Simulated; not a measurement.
Reaction (redistribution): `[CH3][Al]([SiH3])[Br]` + `O[Si](Cl)(Br)Br` → `[CH3][Al]([Br])[Br]` + `O[Si]([SiH3])(Cl)Br`

Gas-phase electronic energies from the program, PBE0-D4/def2-TZVP geometries. CBS: MP2 limit from def2 TZ/QZ plus the TZ coupled-cluster correction, frozen cores. Functionals use def2-TZVPP. For Br outer-core shells are correlated without core-valence functions, which leaves a few kJ/mol of doubt a bond. Scalar relativity is left out up to krypton. One conformer a species, not always the lowest.

`[CH3][Al]([SiH3])[Br]`:

```xyz
10

C     1.928    0.293   -0.112
Al    0.266   -0.706    0.010
Si   -1.973    0.286    0.096
Br    0.377   -2.974    0.080
H     2.028    0.977    0.736
H     1.938    0.911   -1.016
H     2.804   -0.359   -0.133
H    -3.048   -0.738    0.187
H    -2.223    1.114   -1.120
H    -2.096    1.195    1.272
```

`O[Si](Cl)(Br)Br`:

Z-matrix (Å, degrees):
```
Si
Cl 1 2.034
Br 1 2.201 2 107.8
O 1 1.619 2 111.2 3 121.8
Br 1 2.184 2 109.9 3 -120.6
H 4 0.960 1 118.1 2 -64.7
```

`[CH3][Al]([Br])[Br]`:

```xyz
7

C    -0.386   -0.869   -0.305
Al    0.376    0.806    0.276
Br   -0.820    2.260    1.510
Br    2.483    1.408   -0.234
H     0.325   -1.455   -0.891
H    -0.701   -1.462    0.558
H    -1.277   -0.689   -0.914
```

`O[Si]([SiH3])(Cl)Br`:

```xyz
9

O     0.859   -0.399   -1.700
Si    0.371   -0.702   -0.177
Si   -0.712    1.178    0.671
Cl    1.982   -1.202    0.997
Br   -0.996   -2.458   -0.153
H     1.303   -1.092   -2.194
H    -1.135    0.869    2.059
H     0.225    2.330    0.668
H    -1.897    1.477   -0.170
```

| level | ΔE (kcal/mol) |
| --- | --- |
| r2SCAN-D4 | -18.1 |
| PBE | -16.8 |
| HF/def2-TZVPP | -20.5 |
| SCS-MP2/def2-TZVPP | -18.4 |
| CCSD/def2-TZVPP | -18.3 |
| SCS-MP2/def2-QZVPP | -18.5 |
| HF/CBS(def2) | -20.4 |
| CCSD/CBS(def2) | -18.3 |

(1) What does CCSD(T)/CBS give? (An estimate is asked.)

Largest T1 diagnostic among the species: 0.010.

Answers

(1) Computed: -18.1 kcal/mol. The listed levels differ from it by 0.0, 1.3, -2.4, -0.3, -0.2, -0.4, -2.3, -0.2 kcal/mol.

In def2-TZVPP, CCSD(T) changes the Hartree–Fock value by +2.5 kcal/mol (the triples alone add +0.3 kcal/mol) and MP2 changes it by +2.2 kcal/mol.

CCSD(T)/CBS has its own doubt, a few kJ/mol and more with outer-core shells, so smaller differences from it don't rank the levels.

Wall times of runs on species here (6 to 10 atoms): PBE0-D4/def2-TZVPP single point (4 runs), 2.5 to 13 s each; r2SCAN-D4/def2-TZVPP single point (4 runs), 2.8 to 14 s each; MP2/def2-QZVPP single point (4 runs), 15 to 58 s each; PBE0-D4/def2-TZVP relaxation (4 runs), 17 s to 1.7 min each; PBE0-D4/def2-TZVP vibrational analysis (3 runs), 1.7 to 4.7 min each; CCSD(T)/def2-TZVPP single point (4 runs), 53 s to 5.3 min each. They ran on 4 threads of Arm Neoverse V1 (where recorded). Some hosts were shared, so the times are rough. The program was a development build.
